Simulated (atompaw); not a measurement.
**uranium: PAW (atompaw) pseudisation with LDA (PW92), scalar-relativistic reference atom.**

```json
{
 "Element": "U (Z = 92)",
 "Generator": "atompaw 4.2.0.5",
 "Type": "PAW",
 "Functional": "LDA (PW92)",
 "Relativity": "scalar-relativistic",
 "Frozen core": "[Xe] 4f14 5d10 6s2",
 "Valence charge": "12",
 "Reference configuration": "5f3 6p6 6d1 7s0.5 7p0 (charge +1.5)",
 "Partial waves": "7s (bound): rc 2.75 bohr; 7s channel at 0.15 Ry: rc 3.00 bohr; 6p (bound): rc 3.00 bohr; 7p (bound, empty): rc 2.70 bohr; 6d (bound): rc 3.00 bohr; 6d channel at -0.2 Ry: rc 3.00 bohr; 5f (bound): rc 1.60 bohr; 5f channel at -0.4 Ry: rc 1.60 bohr",
 "Local potential": "troulliermartins scheme with l = 4 at 0.5 Ry, radius 2.40 bohr",
 "Core correction": "smooth core density matched at 1.70 bohr",
 "Augmentation charge": "besselshape compensation charge, radius 2.22 bohr; PAW radius 3.00 bohr; waves and projectors: custom polynom vanderbiltortho"
}
```

Question: Estimate the cutoffs (Ry, on a coarse ladder) from which the occupation-weighted sum of valence levels, in a spherical-Bessel basis at the reference potential, stays within 10 and 1 mRy of its value at 400 Ry.

Answer: 60 Ry and 90 Ry.

Question: Does the potential have ghost states?

Answer: Ghost states, extra bound levels that the all-electron valence spectrum of the same l lacks: s at -125.5 eV, p at -60.9 eV. A true bound ghost makes a file unfit for plane-wave use.

Question: Is the overlap operator S = 1 + Σ q|β⟩⟨β| positive definite (Bessel basis up to 400 Ry)?

Answer: Yes: its lowest eigenvalue is 0.04 (s channel).

Question: Which valence shell sets the plane-wave cutoff?

Answer: 5f: its level needs 80 Ry to come within 1 mRy, against 15 Ry for 6p.

Time and hardware: the atompaw run behind this took 12 s (wall time) on one thread (processor not recorded).
